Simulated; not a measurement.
Species: Ac80+. Configuration: [He] 2s2 2p5. Method: Dirac Kohn-Sham, LDA (Slater exchange, Perdew-Wang correlation), spin-unpolarised, spherical densities, point nucleus; open shells are shared between the two j in proportion to 2j + 1; computed with a radial shooting solver on a logarithmic mesh with Libxc functionals.

Normalised radial functions P(r) = r R(r) (large component), r in bohr:

```
   r/bohr * 2s1/2 (the largest magnitude, 4.17, reaches the edge; | marks zero)
 0.001572                             |        *
 0.001905                             |         *
  0.00229                             |          *
 0.002753                             |           *
 0.003336                             |            *
 0.004009                             |             *
 0.004819                             |              *
 0.005839                             |              *
 0.007019                             |              *
 0.008437                             |             *
  0.01022                             |           *
  0.01229                             |        *
  0.01477                             |    *
   0.0179                             *
  0.02151                       *     |
  0.02586                *            |
  0.03133          *                  |
  0.03766     *                       |
  0.04527  *                          |
  0.05485  *                          |
  0.06593     *                       |
  0.07925         *                   |
  0.09603                *            |
   0.1154                     *       |
   0.1387                         *   |
   0.1681                           * |
   0.2021                             *
```

2s1/2: eigenvalue -27691 eV, 1 radial node at r = 0.0176 bohr, <r> = 0.0583 bohr, 90 % of the charge inside 0.0919 bohr.

Run time: the calculation behind this needed 0.04 s of wall time on one thread of Intel Xeon Platinum 8488C. The host was shared with other jobs.
